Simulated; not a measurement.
Results of a calculation; reference values are marked as such.
All-electron atom: Pu III in [Rn] 5f6 (the NIST ground configuration). Level of theory: scalar-relativistic Kohn-Sham, PBE, spin-polarised, spherical densities, point nucleus; open shells are filled with parallel spins first (spin-orbit coupling, left out, can overturn this in heavy ions) (a radial shooting solver on a logarithmic mesh with Libxc functionals).

X-ray form factor f0, the Fourier transform of the density (f0(0) = 92):

sin(theta)/lambda (1/angstrom),f0 (electrons)
0.05,90.977
0.1,88.142
0.15,84.076
0.2,79.439
0.25,74.760
0.3,70.352
0.4,62.736
0.5,56.529
0.6,51.296
0.8,42.827
1,36.381
1.25,30.168
1.5,25.192
2,18.206

Timing: the calculation behind this needed 0.49 s of wall time on one thread of Arm Neoverse N1. The host was shared with other jobs.
